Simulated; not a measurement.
Reaction (formal loss of a carbene): `C[B](C)[InH2]` → `C[BH][InH2]` + `[CH2]` (triplet)

Gas-phase electronic energies from the program, PBE0-D4/def2-TZVP geometries. CCSD(T)/CBS is the MP2 limit (def2-TZVPP, def2-QZVPP) plus CCSD(T) − MP2 in def2-TZVPP, frozen cores. This one scheme is used for every species. Functionals use def2-TZVPP. HSE06 is defined as in plane-wave codes. Triplets are unrestricted, without spin–orbit coupling. def2 core potentials past Kr. For In outer-core shells are correlated without core-valence functions, which leaves a few kJ/mol of doubt a bond.

CCSD(T)/CBS gives +485.2 kJ/mol.

Question: Another level gave +472.6 kJ/mol. Which?
A. CCSD(T)/def2-TZVPP
B. HSE06/def2-TZVPP
C. HF/def2-TZVPP
D. PBE/def2-TZVPP

Answer: A. CCSD(T)/def2-TZVPP 472.6, HSE06 478.5, PBE 486.6, HF/def2-TZVPP 328.6 kJ/mol.

Largest T1 diagnostic among the species: 0.014.

The D4 term adds +11.2 kJ/mol with B3LYP and +6.1 kJ/mol with PBE0; it sums over pairs of atoms, weighted by their polarisabilities, and B3LYP, whose exchange is more repulsive, gets the larger term. At CCSD(T), def2-SVP lies −22.1 kJ/mol from the extrapolated value and def2-TZVPP −12.6 kJ/mol.

CCSD(T)/CBS has its own doubt, a few kJ/mol and more with outer-core shells, so smaller differences from it don't rank the levels.

B3LYP here is the variant with VWN-RPA as its local correlation; programs differ in this.

Wall times of runs on species here (3 to 12 atoms): PBE0-D4/def2-TZVPP single point (3 runs), 0.5 to 2.4 s each; PBE0-D4/def2-TZVP vibrational analysis (3 runs), 1.9 to 99 s each. They ran on 2 to 4 threads of various AMD EPYC, Arm Neoverse and Intel Xeon processors. The hosts were shared, and the program was a development build.
